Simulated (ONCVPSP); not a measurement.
# hydrogen (H) ONCV: all-electron and pseudo phase curves

```json
{"Element": "hydrogen", "Generator": "ONCVPSP 4.0.1", "Type": "optimised norm-conserving Vanderbilt (ONCV)", "Functional": "LDA (Perdew-Zunger)", "Relativity": "scalar-relativistic", "Frozen core": "none", "Valence charge": "1", "Reference configuration": "1s1", "Partial waves": "1s: rc 1.40 bohr, ncon 4, nbas 9, qcut 4.8 1/bohr, 2 projectors, debl 3.2 Ha; p scattering state at 0.09 Ha: rc 1.35 bohr, ncon 3, nbas 7, qcut 6.9 1/bohr, 2 projectors, debl 3 Ha", "Local potential": "polynomial inside 1.30 bohr (lpopt 3, dvloc0 0 Ha)", "Core correction": "none"}
```

The phase is arctan(r·R′/R) of the radial function R(r), unwrapped; energies in Ha, scanned from -2 to 5 Ha. A pole is an energy at which the radial function vanishes at the test radius. The pseudo phase is shifted by a multiple of π to meet the all-electron one at the reference energy, and phase errors are pseudo minus all-electron; the curves can meet again beyond the range given. Levels narrower than the energy grid can be missing from the lists of poles.

```
channel  radius (bohr)  reference energy (Ha)  poles, all-electron  poles, pseudo  unbroken range about the reference energy with phases within 0.05 rad  phase error 1 Ha above the reference energy (rad)
      s           1.42                  -0.23                 0.91           0.91                                                        the whole range                                             +0.000
      p           1.37                   0.09                 4.32           4.32                                                        the whole range                                             -0.000
```

Phases in the s channel:

```tsv
E (Ha)	all-electron	pseudo
-1.98	0.933	0.933
-1.80	0.869	0.870
-1.62	0.789	0.789
-1.44	0.684	0.685
-1.26	0.545	0.546
-1.08	0.358	0.359
-0.90	0.114	0.114
-0.72	-0.182	-0.182
-0.54	-0.490	-0.490
-0.36	-0.762	-0.762
-0.18	-0.977	-0.977
0.00	-1.140	-1.140
0.18	-1.264	-1.264
0.36	-1.362	-1.362
0.54	-1.441	-1.441
0.72	-1.508	-1.508
0.90	-1.568	-1.567
1.08	-1.622	-1.622
1.26	-1.674	-1.674
1.44	-1.726	-1.725
1.62	-1.780	-1.779
1.80	-1.838	-1.838
1.98	-1.904	-1.904
2.16	-1.982	-1.982
2.34	-2.078	-2.078
2.52	-2.201	-2.200
2.70	-2.364	-2.364
2.88	-2.582	-2.582
3.06	-2.864	-2.864
3.24	-3.187	-3.187
3.42	-3.498	-3.498
3.60	-3.752	-3.752
3.78	-3.943	-3.942
3.96	-4.083	-4.082
4.14	-4.188	-4.186
4.32	-4.268	-4.266
4.50	-4.330	-4.329
4.68	-4.381	-4.379
4.86	-4.423	-4.421
```

Run time: the ONCVPSP run behind this took 1 s of wall time on one thread (processor not recorded).
